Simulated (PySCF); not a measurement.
**Radial density of Bk (berkelium, neutral)**

r2SCAN, [Rn] 5f9 7s1 7p1, one real determinant (an excited configuration). Calculation: PySCF 2.14, in cc-pVDZ-X2C; the spin-free X2C one-electron Hamiltonian (Gaussian nucleus).

```tsv
r (bohr)	4πr²ρ (e/bohr)	4πr²(ρα − ρβ)
0.0110	135.6	0.0021
0.0185	128.0	0.0048
0.0312	183.3	0.0094
0.0525	171.3	0.0073
0.0883	170.6	0.1428
0.148	149.4	0.7866
0.250	136.5	1.1337
0.420	66.77	0.0893
0.706	43.03	3.8761
1.19	17.86	4.0297
2.00	5.199	0.8552
3.36	0.7885	0.5288
5.65	0.3048	0.3020
9.51	0.02975	0.0297
```

Densities and radii are taken from the X2C orbitals without a picture-change correction, which distorts them close to the nucleus.

⟨L²⟩ = 26.04 against 42 for a pure I term, so this real determinant mixes terms. Spin-orbit coupling, absent here, splits the open shell strongly.
